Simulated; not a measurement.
`B/C=N/CN` and `B/C=N\BO` differ in one atom or group (the configuration at the double bond changes too).

PBE0-D4/def2-TZVP geometries, multiplicity 1. Each molecule was computed in one conformer, which needn't be the lowest.

```
                               property  `B/C=N/CN`
   HOMO–LUMO gap (PBE0/def2-TZVPP) / eV        5.05
HOMO–LUMO gap (ωB97M-V/def2-TZVPP) / eV        9.47
  LUMO energy (ωB97M-V/def2-TZVPP) / eV       -0.13
     HOMO energy (PBE0/def2-TZVPP) / eV       -7.22
    LUMO energy (B3LYP/def2-TZVPP) / eV       -2.39
     LUMO energy (PBE0/def2-TZVPP) / eV       -2.17
```

Problem. Give the same properties after the change, and the shifts. (An estimate is asked.)

Solution. The program gave:
| property | `B/C=N\BO` | shift |
| --- | --- | --- |
| HOMO–LUMO gap (PBE0/def2-TZVPP) / eV | 6.30 | 1.25 |
| HOMO–LUMO gap (ωB97M-V/def2-TZVPP) / eV | 10.70 | 1.23 |
| LUMO energy (ωB97M-V/def2-TZVPP) / eV | 0.93 | 1.06 |
| HOMO energy (PBE0/def2-TZVPP) / eV | -7.56 | -0.34 |
| LUMO energy (B3LYP/def2-TZVPP) / eV | -1.50 | 0.89 |
| LUMO energy (PBE0/def2-TZVPP) / eV | -1.26 | 0.91 |

With PBE0 the HOMO falls by 0.34 eV and the LUMO rises by 0.91 eV, so the gap widens by about 1.25 eV. PBE moves the HOMO by -0.61 eV and ωB97M-V by -0.17 eV.

B3LYP here is the variant with VWN-RPA as its local correlation; programs differ in this.

Positive LUMOs are unbound, so they and the gaps depend on the basis.

Wall times of runs on species here (10 to 12 atoms): PBE0-D4/def2-TZVPP single point (2 runs), 3.5 to 3.8 s each on 2 to 4 threads; B97M-V/def2-TZVPP single point, 12 s on 2 threads; PBE0-D4/def2-TZVP relaxation (2 runs), 48 to 68 s each on 2 to 4 threads; PBE0-D4/def2-TZVP vibrational analysis, 2.8 min on 2 threads. They ran on Arm Neoverse V1 or Arm Neoverse V2. The hosts were shared, so the times are rough. The program was a development build.
